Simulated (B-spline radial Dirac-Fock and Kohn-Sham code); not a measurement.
# Photoabsorption cross section of Fr⁺ by shell

System: the Fr⁺ ion, configuration [Xe] 4f14 5d10 6s2 6p6.

The run's input, task.json:

```json
{"items": [{
  "Z": 87,
  "q": 1,
  "cfg": [[1, 0, 2], [2, 0, 2], [2, 1, 6], [3, 0, 2], [3, 1, 6], [3, 2, 10], [4, 0, 2], [4, 1, 6], [4, 2, 10], [4, 3, 14], [5, 0, 2], [5, 1, 6], [5, 2, 10], [6, 0, 2], [6, 1, 6]],
  "A": 223,
  "rrms": 5.6951,
  "do": ["binding", "quiet", "photo"],
  "hv": [35.9, 42.2, 43.4, 73.1, 73.3, 90.5, 125.0, 130.0, 180.0, 222.0, 564.0, 674.0, 1540.0, 1680.0, 1810.0, 2060.0, 5040.0, 7280.0, 9310.0, 19100.0, 35400.0, 35800.0, 137000.0, 139000.0]
}]}
```

Launch: `python xray_run.py task.json out`

These are calculated numbers from a radial atomic solver; the model is Dirac-Hartree-Slater photoionisation with all multipoles and Dirac-Fock thresholds.

Computed thresholds (eV): K 101136.5, L1 18652.6, L2 17912.8, L3 15037.6, M1 4666.9, M2 4334.5, M3 3675.9, M4 3144.2, M5 3009.0, N1 1169.0, N2 1021.6, N3 853.6, N4 615.6, N5 584.4, N6 270.9, N7 263.6, O1 249.2, O2 193.1, O3 157.5, O4 73.45, O5 68.45, P1 40.74, P2 24.82, P3 19.83.

| photon energy (eV) | total (b) | K (%) | L (%) | M (%) | N (%) | O (%) | P (%) |
| --- | --- | --- | --- | --- | --- | --- | --- |
| 35.9 | 5.282e+06 | – | – | – | – | – | 100.0 |
| 73.1 | 3.190e+07 | – | – | – | – | 97.8 | 2.2 |
| 73.3 | 3.085e+07 | – | – | – | – | 97.7 | 2.3 |
| 90.5 | 1.450e+07 | – | – | – | – | 97.2 | 2.8 |
| 125 | 3.159e+06 | – | – | – | – | 93.5 | 6.5 |
| 130 | 2.616e+06 | – | – | – | – | 92.7 | 7.3 |
| 180 | 1.005e+06 | – | – | – | – | 89.0 | 11.0 |
| 222 | 745200 | – | – | – | – | 89.0 | 11.0 |
| 564 | 4.211e+06 | – | – | – | 91.6 | 7.9 | 0.6 |
| 674 | 3.885e+06 | – | – | – | 92.3 | 7.2 | 0.5 |
| 1540 | 1.003e+06 | – | – | – | 90.0 | 9.4 | 0.6 |
| 1680 | 839000 | – | – | – | 89.6 | 9.8 | 0.6 |
| 1810 | 718000 | – | – | – | 89.3 | 10.1 | 0.6 |
| 2060 | 544800 | – | – | – | 88.7 | 10.6 | 0.7 |
| 5040 | 307000 | – | – | 77.2 | 19.3 | 3.2 | 0.3 |
| 7280 | 123600 | – | – | 77.0 | 19.2 | 3.5 | 0.3 |
| 9310 | 66360 | – | – | 76.8 | 19.3 | 3.6 | 0.4 |
| 19100 | 40190 | – | 74.4 | 19.5 | 5.0 | 1.0 | 0.1 |
| 35400 | 8116 | – | 75.5 | 18.6 | 4.8 | 1.0 | 0.1 |
| 35800 | 7878 | – | 75.5 | 18.6 | 4.8 | 1.0 | 0.1 |
| 137000 | 968.6 | 78.6 | 16.3 | 3.9 | 1.0 | 0.2 | 0.0 |
| 139000 | 932.9 | 78.6 | 16.2 | 3.9 | 1.0 | 0.2 | 0.0 |

Question: With what power of the photon energy does the total fall between 137000 and 139000 eV?

Answer: As E^-2.59. The non-relativistic Born limit for an s electron far above threshold is E^-3.5; near threshold and at relativistic energies the fall is slower.

Run: 5.6 s of CPU time on 1 thread of Neoverse-V1 (shared host), peak memory 0.49 GiB.
